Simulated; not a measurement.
Exchange energies: the exact (Fock) value of the Kohn-Sham orbitals and density-functional approximations, in hartree. Species: H 1s1; Bk4+ [Rn] 5f7; Ag+ [Kr] 4d10. Method: non-relativistic Kohn-Sham, exchange-only B88, spin-polarised, spherical densities, point nucleus; computed with a radial shooting solver on a logarithmic mesh with Libxc functionals. Every spin shell is full or empty, so the densities are truly spherical. Functionals are evaluated on that one density, not self-consistently.

functional          H      Bk4+       Ag+
exact       -0.307263  -469.217  -143.713
LDA          -0.26421   -452.77   -136.60
PBE          -0.30230   -467.59   -143.13
PBEsol       -0.28892   -461.35   -140.42
revPBE       -0.30682   -467.94   -143.34
RPBE         -0.30755   -468.07   -143.42
PW86         -0.30784   -467.03   -143.51
WC           -0.29609   -466.46   -142.48
SOGGA        -0.28825   -461.32   -140.40
EV93         -0.32057   -466.55   -143.39
SCAN         -0.30801   -469.19   -144.00
MS2          -0.30827   -465.99   -142.93
Tao-Mo       -0.30828   -465.28   -142.61

Timing: 3 timed runs behind this took 0.09 to 0.46 s of wall time each, on one thread (processor not recorded).
